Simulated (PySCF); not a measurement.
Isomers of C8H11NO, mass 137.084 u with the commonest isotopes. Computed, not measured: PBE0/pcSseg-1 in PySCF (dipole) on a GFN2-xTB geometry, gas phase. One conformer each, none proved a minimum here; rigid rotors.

Question: Order these by rotational constant B, smallest first.
A. `[CH3:1][O:2][c:3]1[cH:4][cH:5][cH:6][c:7]([CH2:8][NH2:9])[cH:10]1` with C1–O2–C3–C4 2°, C6–C7–C8–N9 89°, C7–C8–N9–H 59° and -58° (3-methoxybenzylamine)
B. `[CH:1]#[C:2]/[C:3]([CH3:4])=[CH:5]/[C:6](=[O:7])[N:8]([CH3:9])[CH3:10]` with C3–C5–C6–O7 38°, C5–C6–N8–C9 7°
C. `[NH2:1][C:2](=[O:3])[C:4]#[C:5][CH:6]1[CH2:7][CH2:8][CH2:9][CH2:10]1` with H–N1–C2–O3 0° and 179°, C5–C6–C7–C8 -157°, C6–C7–C8–C9 43°, C7–C8–C9–C10 -35°, C8–C9–C10–C6 14°
D. `[CH3:1][C:2](=[O:3])[NH:4][C@:5]12[CH2:6][C@@H:7]3[C@H:8]([CH2:9]1)[C@H:10]23` with C1–C2–N4–C5 180°, C2–N4–C5–C6 -174°
E. `[CH2:1]=[CH:2][C@@H:3]([CH3:4])[NH:5][c:6]1[cH:7][cH:8][o:9][cH:10]1` with C1–C2–C3–C4 7°, C2–C3–N5–C6 165°, C3–N5–C6–C7 159°
F. `[cH:1]1[cH:2][o:3][c:4]([N:5]2[CH2:6][CH2:7][CH2:8][CH2:9]2)[cH:10]1` with O3–C4–N5–C6 13°, C4–N5–C6–C7 170°, N5–C6–C7–C8 -36°, C6–C7–C8–C9 38°, C7–C8–C9–N5 -26°
G. `[CH3:1][CH:2]([CH3:3])[c:4]1[cH:5][cH:6][n+:7]([O-:8])[cH:9][cH:10]1` with C1–C2–C4–C5 -118°

Answer: C (531.0 MHz), E (647.4 MHz), B (725.0 MHz), G (760.8 MHz), A (805.3 MHz), F (865.7 MHz), D (942.3 MHz).

Question: Order these by radius of gyration √(Σ m r²/M), smallest first.
A. `[NH2:1][C:2](=[O:3])[C:4]#[C:5][CH:6]1[CH2:7][CH2:8][CH2:9][CH2:10]1` with H–N1–C2–O3 0° and 179°, C5–C6–C7–C8 -157°, C6–C7–C8–C9 43°, C7–C8–C9–C10 -35°, C8–C9–C10–C6 14°
B. `[cH:1]1[cH:2][o:3][c:4]([N:5]2[CH2:6][CH2:7][CH2:8][CH2:9]2)[cH:10]1` with O3–C4–N5–C6 13°, C4–N5–C6–C7 170°, N5–C6–C7–C8 -36°, C6–C7–C8–C9 38°, C7–C8–C9–N5 -26°
C. `[CH2:1]=[CH:2][C@@H:3]([CH3:4])[NH:5][c:6]1[cH:7][cH:8][o:9][cH:10]1` with C1–C2–C3–C4 7°, C2–C3–N5–C6 165°, C3–N5–C6–C7 159°
D. `[CH3:1][CH:2]([CH3:3])[c:4]1[cH:5][cH:6][n+:7]([O-:8])[cH:9][cH:10]1` with C1–C2–C4–C5 -118°
E. `[CH3:1][C:2](=[O:3])[NH:4][C@:5]12[CH2:6][C@@H:7]3[C@H:8]([CH2:9]1)[C@H:10]23` with C1–C2–N4–C5 180°, C2–N4–C5–C6 -174°
F. `[CH3:1][O:2][c:3]1[cH:4][cH:5][cH:6][c:7]([CH2:8][NH2:9])[cH:10]1` with C1–O2–C3–C4 2°, C6–C7–C8–N9 89°, C7–C8–N9–H 59° and -58° (3-methoxybenzylamine)

Answer: E (2.166 Å), B (2.262 Å), D (2.351 Å), F (2.399 Å), C (2.508 Å), A (2.783 Å).

Question: Order these by rotational constant C, smallest first.
A. `[CH3:1][O:2][c:3]1[cH:4][cH:5][cH:6][c:7]([CH2:8][NH2:9])[cH:10]1` with C1–O2–C3–C4 2°, C6–C7–C8–N9 89°, C7–C8–N9–H 59° and -58° (3-methoxybenzylamine)
B. `[cH:1]1[cH:2][o:3][c:4]([N:5]2[CH2:6][CH2:7][CH2:8][CH2:9]2)[cH:10]1` with O3–C4–N5–C6 13°, C4–N5–C6–C7 170°, N5–C6–C7–C8 -36°, C6–C7–C8–C9 38°, C7–C8–C9–N5 -26°
C. `[CH2:1]=[CH:2][C@@H:3]([CH3:4])[NH:5][c:6]1[cH:7][cH:8][o:9][cH:10]1` with C1–C2–C3–C4 7°, C2–C3–N5–C6 165°, C3–N5–C6–C7 159°
D. `[NH2:1][C:2](=[O:3])[C:4]#[C:5][CH:6]1[CH2:7][CH2:8][CH2:9][CH2:10]1` with H–N1–C2–O3 0° and 179°, C5–C6–C7–C8 -157°, C6–C7–C8–C9 43°, C7–C8–C9–C10 -35°, C8–C9–C10–C6 14°
E. `[CH3:1][C:2](=[O:3])[NH:4][C@:5]12[CH2:6][C@@H:7]3[C@H:8]([CH2:9]1)[C@H:10]23` with C1–C2–N4–C5 180°, C2–N4–C5–C6 -174°
F. `[CH3:1][CH:2]([CH3:3])[c:4]1[cH:5][cH:6][n+:7]([O-:8])[cH:9][cH:10]1` with C1–C2–C4–C5 -118°
G. `[CH3:1][C:2](=[O:3])[NH:4][C:5]1=[CH:6][CH2:7][CH:8]=[CH:9][CH2:10]1` with C1–C2–N4–C5 180°, C2–N4–C5–C6 180°

Answer: D (486.6 MHz), C (614.6 MHz), G (637.4 MHz), A (658.9 MHz), F (718.3 MHz), B (733.3 MHz), E (845.6 MHz).

```csv
SMILES,point group,Ia (u·Å²),Ib (u·Å²),Ic (u·Å²),κ,μa (D),μb (D),μc (D)
COc1cccc(CN)c1,C1,183.72,627.59,767.05,-0.86,2.29,1.13,0.64
C=C[C@@H](C)Nc1ccoc1,C1,121.31,780.65,822.26,-0.98,1.21,0.41,1.07
CC(=O)N[C@]12C[C@@H]3[C@H](C1)[C@@H]32,C1,152.71,536.35,597.68,-0.92,0.28,3.43,0.17
CC(C)c1cc[n+]([O-])cc1,Cs,147.35,664.28,703.55,-0.97,4.65,0.48,0.00
NC(=O)C#CC1CCCC1,C1,133.80,951.74,1038.64,-0.97,2.51,3.68,0.25
C#C/C(C)=C/C(=O)N(C)C,C1,186.23,697.12,835.14,-0.89,0.63,3.21,1.17
CC(=O)NC1=CCC=CC1,Cs,147.31,654.83,792.82,-0.90,0.06,3.29,0.00
c1coc(N2CCCC2)c1,C1,130.02,583.75,689.19,-0.92,2.00,0.28,0.41
```

Time and hardware: 8 timed runs behind this (PBE0/pcSseg-1 NMR shielding; inputs of 21 atoms) took 40 to 92 s of wall time each (median 53 s), on one thread of Intel Xeon at 2.7 GHz (where recorded). Some hosts were shared with other jobs, which can slow a run.
